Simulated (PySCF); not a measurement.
A species of formula C7H15PSi has this rotational fingerprint, computed with PBE0/pcSseg-1 in PySCF (dipole) on a GFN2-xTB geometry, gas phase:

```
Rotational constants : A = 1920, B = 662.0, C = 580.2 MHz
Dipole components    : |μa| = 0.94 D, |μb| = 0.71 D, |μc| = 0.23 D
Inertial defect      : -155.55 u·Å²
κ                    : -0.88
```

**Question.** Which candidate fits, each taken in the one conformer that was computed?
A. `[CH:1]#[C:2][P:3]([CH2:4][SiH3:5])[C:6]([CH3:7])([CH3:8])[CH3:9]` with C2–P3–C4–Si5 -79°
B. `[CH3:1][CH2:2][C:3]1=[CH:4][P:5]([CH2:6][SiH3:7])[CH2:8][CH2:9]1` with C1–C2–C3–C4 -108°, C4–P5–C6–Si7 -72°, C3–C4–P5–C6 -89°, C4–P5–C8–C9 -18°, P5–C8–C9–C3 21°, C2–C3–C9–C8 167°
C. `[CH3:1][C:2]#[C:3][PH:4][CH2:5][Si:6]([CH3:7])([CH3:8])[CH3:9]` with C3–P4–C5–Si6 -169°
D. `[SiH3:1]/[CH:2]=[P:3]\[CH:4]1[CH2:5][CH2:6][CH2:7][CH2:8][CH2:9]1` with C2–P3–C4–C5 -148°, P3–C4–C5–C6 -179°, C4–C5–C6–C7 58°, C5–C6–C7–C8 -57°, C6–C7–C8–C9 57°

**Answer.** D. It is [SiH3]/C=P\C1CCCCC1, an asymmetric top, point group C1. The candidates at the same level (rigid rotor, commonest isotopes):

```
               SMILES  A (MHz)  B (MHz)  C (MHz)  μa (D)  μb (D)  μc (D)  Δ (u·Å²)  point group                        rotor
    CC#CPC[Si](C)(C)C     2291    440.6    423.8    0.17    1.42    0.41   -175.17           C1  near-prolate asymmetric top
  CCC1=CP(C[SiH3])CC1     1596    748.2    592.3    1.76    0.36    1.32   -138.86           C1               asymmetric top
  [SiH3]/C=P\C1CCCCC1     1920    662.0    580.2    0.94    0.71    0.23   -155.55           C1               asymmetric top
C#CP(C[SiH3])C(C)(C)C     1655    791.9    639.1    0.91    0.26    1.31   -152.82           C1               asymmetric top
```

`CC#CPC[Si](C)(C)C` has B 33 % too low; `C#CP(C[SiH3])C(C)(C)C` has B 20 % too high; `CCC1=CP(C[SiH3])CC1` has A 17 % too low. No structure here is proved a minimum.

Run times: 4 timed runs behind this (PBE0/pcSseg-1 NMR shielding; inputs of 24 atoms) took 59 s to 3 min of wall time each, on one thread of Arm Neoverse V2 or Intel Xeon Platinum 8259CL (where recorded). Some hosts were shared with other jobs.
